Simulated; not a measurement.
Task: Ac+, 88 electrons, occupied as [Rn] 6d0.5 7s1.5 (fractional occupations, a model configuration). All-electron calculation, scalar-relativistic Kohn-Sham, LDA (Slater exchange, Perdew-Wang correlation), spin-unpolarised, spherical densities, point nucleus. Program: a radial shooting solver on a logarithmic mesh with Libxc functionals. Some entries of the table are withheld. Estimate them.

orbital  occ.  eigenvalue (hartree)  r(max) (bohr)
1s          2             -3934.036       0.008610
2s          2             -726.4941        0.05079
2p          6             -610.0618        0.04304
3s          2             -181.3314            (1)
3p          6             -148.7450         0.1455
3d         10             -119.0565         0.1187
4s          2             -45.20405         0.3203
4p          6             -34.54894         0.3410
4d         10             -23.35546         0.3447
4f         14             -11.30402         0.3016
5s          2              -9.90044         0.6732
5p          6              -6.67494         0.7482
5d         10              -3.18627            (2)
6s          2                   (3)          1.458
6p          6              -0.97804            (4)
7s        1.5                   (5)          3.541
6d        0.5              -0.29438          2.561

Result: 
(1) 3s r(max) (bohr): 0.1436
(2) 5d r(max) (bohr): 0.8573
(3) 6s eigenvalue (hartree): -1.73806
(4) 6p r(max) (bohr): 1.744
(5) 7s eigenvalue (hartree): -0.33794

Cost: the calculation behind this took 0.18 s (wall time) on one thread (processor not recorded).
